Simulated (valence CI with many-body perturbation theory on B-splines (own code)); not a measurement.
# No53+: M1 decay

Method: relativistic CI+MBPT: three valence electrons over a frozen Dirac-Fock core [Kr] 4d10, a basis of 8 s, 8 p, 9 d, 9 f, 6 g, 3 h, 2 i functions for each j, with the one-electron correlation potential Σ1 (screened to all orders), the two-electron term Σ2, the three-electron term Σ3, Breit, model QED; selected single and double excitations, second order for the rest (own B-spline code, finite nucleus).

No measured spectrum was set against this ion. As an estimate, large intervals hold to a few tenths of a per cent, small ones and those within an open d or f shell to about a per cent. Core correlation moves these levels by up to 8700 cm⁻¹, and in measured spectra 5 to 20 % of such shifts remained as error; rates that hang on mixing are uncertain with them. Only levels of the ground parity were solved; by the run's estimate the other parity begins above the list, which can be wrong where configurations are misplaced.

Lines 51 to 100 of 120 in falling wavelength, among levels below 876490 cm⁻¹, chosen from the decays that carry over 1 % of a level's rate. Wavelengths and rates use the calculated energies. S is in atomic units (e²a₀⁴ for E2 and M2, e²a₀⁶ for E3), for M1 in squared Bohr magnetons. Weak lines are less certain than strong ones. Lines between different terms over intervals too small for the method are left out, as are lines whose strength nearly cancels. The highest levels of a list are the least certain.

Levels are named by their leading jj configuration (3d3/2^4 stands for four electrons in 3d with j = 3/2), which in mixed levels can hold well under half, so a name can repeat and another be missing. Letters in brackets count levels of one name in rising energy.

| λ vac (nm) | Upper | Lower | Type | A (s⁻¹) | S (a.u.) |
| --- | --- | --- | --- | --- | --- |
| 49.51 | (4f5/2^2 4f7/2) J=3/2 [b] | (4f5/2^3) J=5/2 | M1 | 4.76e+04 | 8.56e-01 |
| 49.34 | (4f5/2 4f7/2^2) J=11/2 [b] | (4f5/2^2 4f7/2) J=11/2 [b] | M1 | 9.23e+04 | 4.93e+00 |
| 49.04 | (4f5/2 4f7/2^2) J=1/2 | (4f5/2^2 4f7/2) J=3/2 [b] | M1 | 1.38e+05 | 1.21e+00 |
| 48.79 | (4f5/2 4f7/2^2) J=1/2 | (4f5/2^2 4f7/2) J=1/2 | M1 | 1.77e+04 | 1.52e-01 |
| 48.25 | (4f5/2 4f7/2^2) J=5/2 [a] | (4f5/2^2 4f7/2) J=7/2 [b] | M1 | 2.46e+04 | 6.15e-01 |
| 47.99 | (4f5/2 4f7/2^2) J=13/2 [b] | (4f5/2^2 4f7/2) J=11/2 [b] | M1 | 4.04e+04 | 2.32e+00 |
| 47.76 | (4f5/2 4f7/2^2) J=7/2 [a] | (4f5/2^2 4f7/2) J=7/2 [a] | M1 | 5.87e+04 | 1.90e+00 |
| 47.73 | (4f5/2 4f7/2^2) J=9/2 [b] | (4f5/2^2 4f7/2) J=7/2 [b] | M1 | 1.79e+05 | 7.20e+00 |
| 47.68 | (4f5/2 4f7/2^2) J=15/2 | (4f5/2^2 4f7/2) J=13/2 | M1 | 8.75e+04 | 5.63e+00 |
| 47.22 | (4f5/2 4f7/2^2) J=11/2 [a] | (4f5/2^2 4f7/2) J=13/2 | M1 | 1.26e+04 | 5.90e-01 |
| 46.99 | (4f5/2 4f7/2^2) J=5/2 [c] | (4f5/2 4f7/2^2) J=3/2 [a] | M1 | 3.19e+03 | 7.36e-02 |
| 46.98 | (4f5/2 4f7/2^2) J=7/2 [a] | (4f5/2^2 4f7/2) J=5/2 [a] | M1 | 1.58e+05 | 4.85e+00 |
| 45.64 | (4f5/2 4f7/2^2) J=3/2 [a] | (4f5/2^2 4f7/2) J=3/2 [a] | M1 | 2.21e+05 | 3.12e+00 |
| 45.10 | (4f5/2 4f7/2^2) J=3/2 [a] | (4f5/2^2 4f7/2) J=5/2 [a] | M1 | 3.30e+04 | 4.48e-01 |
| 44.62 | (4f5/2 4f7/2^2) J=3/2 [b] | (4f5/2^2 4f7/2) J=3/2 [b] | M1 | 7.23e+04 | 9.53e-01 |
| 44.43 | (4f5/2 4f7/2^2) J=3/2 [b] | (4f5/2^2 4f7/2) J=5/2 [b] | M1 | 4.16e+04 | 5.41e-01 |
| 44.42 | (4f5/2 4f7/2^2) J=3/2 [b] | (4f5/2^2 4f7/2) J=1/2 | M1 | 1.47e+05 | 1.90e+00 |
| 44.29 | (4f5/2 4f7/2^2) J=13/2 [a] | (4f5/2^2 4f7/2) J=11/2 [a] | M1 | 3.25e+05 | 1.46e+01 |
| 44.26 | (4f5/2 4f7/2^2) J=9/2 [a] | (4f5/2^2 4f7/2) J=9/2 [a] | M1 | 1.97e+05 | 6.33e+00 |
| 42.89 | (4f5/2^2 4f7/2) J=9/2 [a] | (4f5/2^3) J=9/2 | M1 | 1.36e+05 | 3.97e+00 |
| 42.30 | (4f5/2 4f7/2^2) J=13/2 [b] | (4f5/2^2 4f7/2) J=15/2 | M1 | 1.43e+04 | 5.62e-01 |
| 42.24 | (4f5/2 4f7/2^2) J=5/2 [b] | (4f5/2^2 4f7/2) J=3/2 [b] | M1 | 7.12e+04 | 1.19e+00 |
| 42.21 | (4f5/2 4f7/2^2) J=11/2 [a] | (4f5/2^2 4f7/2) J=9/2 [a] | M1 | 1.09e+05 | 3.66e+00 |
| 42.07 | (4f7/2^3) J=9/2 | (4f5/2 4f7/2^2) J=9/2 [a] | M1 | 1.51e+05 | 4.16e+00 |
| 42.06 | (4f5/2 4f7/2^2) J=5/2 [b] | (4f5/2^2 4f7/2) J=5/2 [b] | M1 | 1.52e+05 | 2.52e+00 |
| 41.79 | (4f5/2 4f7/2^2) J=5/2 [a] | (4f5/2^2 4f7/2) J=7/2 [a] | M1 | 5.19e+04 | 8.42e-01 |
| 41.73 | (4f5/2 4f7/2^2) J=7/2 [a] | (4f5/2^2 4f7/2) J=9/2 [a] | M1 | 4.34e+03 | 9.35e-02 |
| 41.64 | (4f5/2 4f7/2^2) J=5/2 [a] | (4f5/2^2 4f7/2) J=3/2 [a] | M1 | 5.79e+04 | 9.29e-01 |
| 41.40 | (4f5/2 4f7/2^2) J=9/2 [b] | (4f5/2^2 4f7/2) J=7/2 [a] | M1 | 1.82e+04 | 4.79e-01 |
| 41.31 | (4f7/2^3) J=15/2 | (4f5/2 4f7/2^2) J=13/2 [a] | M1 | 2.59e+05 | 1.08e+01 |
| 41.19 | (4f5/2 4f7/2^2) J=5/2 [a] | (4f5/2^2 4f7/2) J=5/2 [a] | M1 | 2.12e+04 | 3.30e-01 |
| 40.88 | (4f5/2 4f7/2^2) J=17/2 | (4f5/2^2 4f7/2) J=15/2 | M1 | 8.86e+04 | 4.04e+00 |
| 40.63 | (4f5/2^2 4f7/2) J=1/2 | (4f5/2^3) J=3/2 | M1 | 1.04e+05 | 5.16e-01 |
| 40.62 | (4f5/2^2 4f7/2) J=5/2 [b] | (4f5/2^3) J=3/2 | M1 | 5.86e+04 | 8.74e-01 |
| 40.46 | (4f5/2^2 4f7/2) J=3/2 [b] | (4f5/2^3) J=3/2 | M1 | 1.92e+03 | 1.88e-02 |
| 40.43 | (4f5/2 4f7/2^2) J=5/2 [c] | (4f5/2^2 4f7/2) J=7/2 [c] | M1 | 1.22e+05 | 1.80e+00 |
| 39.75 | (4f5/2 4f7/2^2) J=9/2 [c] | (4f5/2^2 4f7/2) J=9/2 [b] | M1 | 3.83e+04 | 8.93e-01 |
| 38.75 | (4f5/2 4f7/2^2) J=5/2 [b] | (4f5/2^2 4f7/2) J=7/2 [b] | M1 | 6.67e+04 | 8.64e-01 |
| 38.75 | (4f5/2 4f7/2^2) J=1/2 | (4f5/2^2 4f7/2) J=3/2 [a] | M1 | 1.28e+04 | 5.52e-02 |
| 38.59 | (4f5/2 4f7/2^2) J=7/2 [b] | (4f5/2^2 4f7/2) J=5/2 [b] | M1 | 1.35e+05 | 2.31e+00 |
| 38.19 | (4f5/2 4f7/2^2) J=9/2 [a] | (4f5/2^2 4f7/2) J=11/2 [a] | M1 | 3.25e+04 | 6.71e-01 |
| 38.01 | (4f5/2 4f7/2^2) J=11/2 [b] | (4f5/2^2 4f7/2) J=13/2 | M1 | 1.42e+04 | 3.47e-01 |
| 37.96 | (4f5/2^2 4f7/2) J=7/2 [a] | (4f5/2^3) J=9/2 | M1 | 3.27e+04 | 5.30e-01 |
| 37.20 | (4f5/2 4f7/2^2) J=13/2 [b] | (4f5/2^2 4f7/2) J=13/2 | M1 | 4.09e+04 | 1.09e+00 |
| 36.66 | (4f5/2 4f7/2^2) J=11/2 [a] | (4f5/2^2 4f7/2) J=11/2 [a] | M1 | 3.91e+04 | 8.57e-01 |
| 36.35 | (4f5/2 4f7/2^2) J=7/2 [c] | (4f5/2^2 4f7/2) J=9/2 [b] | M1 | 8.67e+04 | 1.23e+00 |
| 36.08 | (4f5/2 4f7/2^2) J=9/2 [c] | (4f5/2^2 4f7/2) J=11/2 [b] | M1 | 5.34e+04 | 9.30e-01 |
| 35.79 | (4f5/2 4f7/2^2) J=7/2 [b] | (4f5/2^2 4f7/2) J=7/2 [b] | M1 | 1.44e+04 | 1.96e-01 |
| 35.60 | (4f5/2 4f7/2^2) J=3/2 [b] | (4f5/2^2 4f7/2) J=5/2 [a] | M1 | 5.18e+04 | 3.46e-01 |
| 34.69 | (4f5/2 4f7/2^2) J=11/2 [b] | (4f5/2^2 4f7/2) J=9/2 [a] | M1 | 6.87e+03 | 1.28e-01 |

The run behind this took 94 s (wall time) on one thread of Arm Neoverse V1. The host was shared with other jobs.
